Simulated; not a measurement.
The same path of FH + H2O + H6Si2 (13 atoms, charge 0, multiplicity 1) was run twice with different band settings. Lost on the way: Si1–H2, H6–F7, H8–O9. Made: Si1–F7, H2–H8, H6–O9.

Method: UKS revPBE-D4/6-31G* in the program.

Relaxed end points:

```xyz
13
Properties=species:S:1:pos:R:3
Si -0.425 -1.056 1.189
H 1.028 -0.684 1.342
H -0.512 -2.442 0.634
H -0.981 -1.083 2.589
Si -1.561 0.538 -0.116
H 1.233 -0.274 -1.407
F 0.513 -0.917 -1.574
H 1.582 1.630 -0.729
O 2.216 0.889 -0.837
H -2.617 1.227 0.709
H -0.626 1.633 -0.565
H -2.227 -0.049 -1.319
H 2.377 0.590 0.084
```

```xyz
13
Properties=species:S:1:pos:R:3
Si -0.598 -1.406 0.384
H 2.432 1.672 1.755
H -1.639 -2.372 0.887
H 0.406 -1.206 1.487
Si -1.561 0.625 -0.307
H 1.218 -0.602 -1.573
F 0.163 -2.200 -0.857
H 1.757 1.655 1.432
O 1.245 0.319 -1.237
H -2.973 0.693 0.222
H -0.822 1.807 0.240
H -1.639 0.696 -1.803
H 2.010 0.319 -0.629
```

Common settings: movable images 9; climbing image yes; optimiser quadratic models (default); start path through a guess of the saddle point; force threshold 0.05 eV/Å; iteration limit 60; end points relaxed.

| run | spring |
| --- | --- |
| 1 | 5.0 eV/Å² |
| 2 | 20.0 eV/Å² |

Q: What does each run give, and how far can it be trusted?

A: Run 1: converged after 34 iterations, highest image 1.135 eV above the first end. Neighbouring images differ by up to 1.3 eV, so the band resolves the path poorly. A vibrational analysis at the climbing image gives one clearly imaginary mode, 999i cm⁻¹: a first-order saddle point.
Run 2: converged after 21 iterations, highest image 1.134 eV above the first end. Another band between the same ends (9 images) ends at a top of the same energy, where a vibrational analysis finds 1 clearly imaginary mode.
The orbitals stay closed-shell, which can raise the energy where a bond breaks towards radicals; this wasn't checked here.

Wall time of the runs: revPBE-D4/6-31G* relaxation (2 runs, 13 atoms), 91 to 97 s each; revPBE-D4/6-31G* vibrational analysis, 2.2 min; revPBE-D4/6-31G* path search (2 runs, 13 atoms), 9.7 to 15 min each. They ran on 2 threads of Arm Neoverse V1. Launch command: `dft run input.yaml --threads 2 --pin off --max-ram 3072MiB --backend cpu --events-out ev --progress --plain --runs-dir out`. The times give a sense of scale, and aren't a controlled comparison. The hosts were shared, so the times are rough. The program was a development build.
